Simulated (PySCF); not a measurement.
Highest harmonic wavenumber (cm⁻¹) of eight silicon and germanium compounds: PBE-D3(BJ) beside B3LYP-D3(BJ), computed with PySCF for isolated molecules in the bases named; differences from unrounded values. The eight are the first of their class met in an unordered collection, after screening for sound electronic states; none was chosen by its value. Each level has its own optimised geometry.

```tsv
molecule	basis	B3LYP-D3(BJ)	PBE-D3(BJ)	difference
Cl2H2SeSi, SMILES Cl[SiH](Cl)[SeH]	def2-SVP	2399	2347	-52
CH5ClFNSi, SMILES N[Si@H](CF)Cl	def2-SVP	3666	3591	-76
silyloxysilylmethanol (CH₈O₂Si₂), SMILES OC[SiH2]O[SiH3]	def2-SVP	3810	3694	-116
C4H8Si, SMILES C(C)(=C=C)[SiH3]	def2-SVP	3202	3140	-62
3-chloro-1H-silole (C4H5ClSi), SMILES C1[SiH2]C=C(Cl)C=1	def2-SVP	3229	3171	-58
C₂H₈FNSi₂, SMILES C(/[SiH3])=N/[C@@H]([SiH3])F	def2-SVP	3053	2994	-60
Ge(F)2(Br)(NH2) (BrF2GeH2N), SMILES [NH2][Ge]([F])([F])[Br]	def2-SVP	3630	3540	-90
Si(All)(F)(H)2 (C3H7FSi), SMILES F[SiH2]CC=C	def2-SVP	3231	3172	-59
```

PBE-D3(BJ) lies below B3LYP-D3(BJ) in 8 and above it in 0 of the eight; the mean signed difference is -72 and the largest -116 cm⁻¹.
